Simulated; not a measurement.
## Energy profile

The step: C₂H₇AlO ([CH3][Al]([CH3])[OH]) + H₂S → CH₅AlOS ([CH3][Al]([OH])[SH]) + CH₄; bonds formed: C2–H5; dative contacts that become bonds: Al1–S6; bonds broken: Al1–C2, H5–S6 (atoms numbered as in the saddle structure below).

Al1  (-0.454, -0.028, -0.073)
C2  (1.135, 1.068, 0.675)
C3  (-0.145, -0.697, -1.874)
O4  (-1.876, 0.744, 0.478)
H5  (0.781, -0.343, 1.272)
S6  (0.131, -1.754, 1.541)
H7  (1.286, 1.384, 1.711)
H8  (2.104, 0.851, 0.223)
H9  (0.726, 1.958, 0.171)
H10  (0.800, -1.242, -1.945)
H11  (-0.108, 0.119, -2.602)
H12  (-0.939, -1.380, -2.189)
H13  (-2.750, 0.523, 0.164)
H14  (-0.691, -1.204, 2.450)
(Å)

Electronic energies by CCSD(T) at an estimated basis limit (MP2 extrapolated from triple and quadruple zeta, plus CCSD(T) − MP2 in triple zeta), on PBE0-D4/def2-TZVP structures; C2H9AlOS, closed shell; no counterpoise correction. Basis: def2-TZVPP and def2-QZVPP; cores frozen in the correlated methods. Extrapolation: Hartree–Fock as exp(−7.88 √X), correlation as X^−2.97.

(1) Give the profile in kcal/mol, counted from the separated reactants. (To be estimated.)

T1 diagnostic: at most 0.012.

Answers

(1) Computed:
```csv
point,kcal/mol
"separated: C2H7AlO (linked as [CH3][Al]([CH3])[OH]; Al1, C2, C3, O4, H7, H8, H9, H10, H11, H12, H13; singlet) + H2S (H5, S6, H14; singlet)",0.00
start structure,-9.46
saddle,8.87
end structure,-31.49
"separated: CH5AlOS (linked as [CH3][Al]([OH])[SH]; Al1, C3, O4, S6, H10, H11, H12, H13, H14; singlet) + CH4 (C2, H5, H7, H8, H9; singlet)",-29.47
```

Exchanges of this kind with a chalcogen hydride build sulfide and selenide films.

For scale, one of the runs: CCSD(T)/def2-TZVPP, 303 basis functions, launched by `dft run in.yaml --threads 8 --pin off --events-out ev --progress --plain --max-ram 19148MiB`. Hardware: 8 CPU threads of an Arm Neoverse V2, shared host. Wall time 2.6 min; peak host memory 10 GiB.
